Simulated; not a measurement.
Values are calculated unless marked as measured or tabulated.
Species: Po+. Configuration: [Hg] 6p3.

Code: a radial shooting solver on a logarithmic mesh with Libxc functionals. Model: scalar-relativistic Kohn-Sham, SCAN, spin-polarised, spherical densities, finite nucleus; open shells are filled with parallel spins first (spin-orbit coupling, left out, can overturn this in heavy ions); meta-GGA in the generalised Kohn-Sham scheme; Fermi nuclear charge, rms radius 5.5628 fm.

Energy parts (hartree):
total: -22188.5805
kinetic: 25240.1377
electron-nucleus: -55488.4783
Hartree: 8463.9160
exchange-correlation: -404.1559

Orbitals (lengths in bohr, moments of r in powers of bohr; <r^-3> diverges for s and p1/2):
orbital  occ.  eigenvalue (hartree)      <r^2>      <r>       <r^4>  <r^-3>
1s up       1             -3429.731  0.0003356  0.01554   3.138e-07       -
1s down     1             -3429.729  0.0003356  0.01554   3.138e-07       -
2s up       1             -620.4317   0.005071  0.06536  0.00004476       -
2s down     1             -620.4307   0.005071  0.06536  0.00004476       -
2p up       3             -529.2831   0.004358  0.05967  0.00003779   32590
2p down     3             -529.2815   0.004358  0.05967  0.00003779   32590
3s up       1             -151.3301    0.03253   0.1686    0.001595       -
3s down     1             -151.3288    0.03253   0.1686    0.001595       -
3p up       3             -125.2456    0.03393   0.1710    0.001804    7637
3p down     3             -125.2441    0.03393   0.1710    0.001804    7637
3d up       5             -99.35404    0.02818   0.1552    0.001391   910.0
3d down     5             -99.35233    0.02818   0.1552    0.001391   910.0
4s up       1             -35.69405     0.1543   0.3699     0.03420       -
4s down     1             -35.69235     0.1543   0.3699     0.03420       -
4p up       3             -27.11191     0.1772   0.3950     0.04613    1902
4p down     3             -27.11036     0.1771   0.3950     0.04613    1902
4d up       5             -17.37884     0.1978   0.4142     0.06126   202.4
4d down     5             -17.37660     0.1978   0.4142     0.06125   202.4
4f up       7              -6.73756     0.2192   0.4291     0.09171   42.08
4f down     7              -6.73405     0.2191   0.4290     0.09168   42.09
5s up       1              -6.73397     0.7355   0.8107      0.7725       -
5s down     1              -6.73368     0.7374   0.8119      0.7759       -
5p up       3              -4.29581     0.9548   0.9208       1.344   371.8
5p down     3              -4.29874     0.9541   0.9209       1.337   370.7
5d up       5              -1.55804      1.602    1.178       4.291   27.44
5d down     5              -1.54752      1.564    1.166       4.006   27.88
6s up       1              -0.97170      4.717    2.049       33.27       -
6s down     1              -0.88585      4.457    1.993       29.54       -
6p up       3              -0.52441      7.528    2.583       86.66   38.55

The highest occupied level is 6p up at -14.270 eV. Summed over all electrons, <r^2> = 61.79 bohr^2, which gives a Langevin (diamagnetic) susceptibility term of -48.9 x 10^-6 cm^3/mol. The density falls to 0.001 e/bohr^3 at r = 4.31 bohr. The electron density at the nucleus is 3.486e+06 e/bohr^3 (large components only).

Empty levels of this run are not shown, since the potential may be unsettled where no density lies.

The run behind this took 0.56 s of wall time on one thread (processor not recorded).
